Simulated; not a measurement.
Species: Ga12+. Configuration: [Ar] 3d1.

All-electron calculation, scalar-relativistic Kohn-Sham, r2SCAN, spin-unpolarised, spherical densities, finite nucleus; meta-GGA in the generalised Kohn-Sham scheme; Fermi nuclear charge, rms radius 3.9973 fm. Program: a radial shooting solver on a logarithmic mesh with Libxc functionals.

Energy parts (eV):
| part | energy |
|---|---|
| total | -51215.003 |
| kinetic | 52134.864 |
| electron-nucleus | -116282.337 |
| Hartree | 14672.838 |
| exchange-correlation | -1740.368 |

Orbitals (lengths in bohr, moments of r in powers of bohr; r(90%) holds 90 % of the orbital's charge):
[
 {"orbital": "1s", "occ.": "2", "eigenvalue (eV)": "-10625.79", "<1/r>": "31.29", "r(90%)": "0.0869", "<r>": "0.04862"},
 {"orbital": "2s", "occ.": "2", "eigenvalue (eV)": "-1645.352", "<1/r>": "6.886", "r(90%)": "0.335", "<r>": "0.2167"},
 {"orbital": "2p", "occ.": "6", "eigenvalue (eV)": "-1479.251", "<1/r>": "6.730", "r(90%)": "0.310", "<r>": "0.1899"},
 {"orbital": "3s", "occ.": "2", "eigenvalue (eV)": "-470.7515", "<1/r>": "2.446", "r(90%)": "0.859", "<r>": "0.5871"},
 {"orbital": "3p", "occ.": "6", "eigenvalue (eV)": "-417.6328", "<1/r>": "2.342", "r(90%)": "0.876", "<r>": "0.5868"},
 {"orbital": "3d", "occ.": "1", "eigenvalue (eV)": "-335.4122", "<1/r>": "2.173", "r(90%)": "0.865", "<r>": "0.5552"}
]

The highest occupied level is 3d at -335.41 eV. The density falls to 0.001 e/bohr^3 at r = 1.59 bohr. Summed over all electrons, <r^2> = 3.913 bohr^2, which gives a Langevin (diamagnetic) susceptibility term of -3.1 x 10^-6 cm^3/mol. The electron density at the nucleus is 2.861e+04 e/bohr^3 (large components only).

The calculation behind this needed 0.15 s of wall time on one thread (processor not recorded).
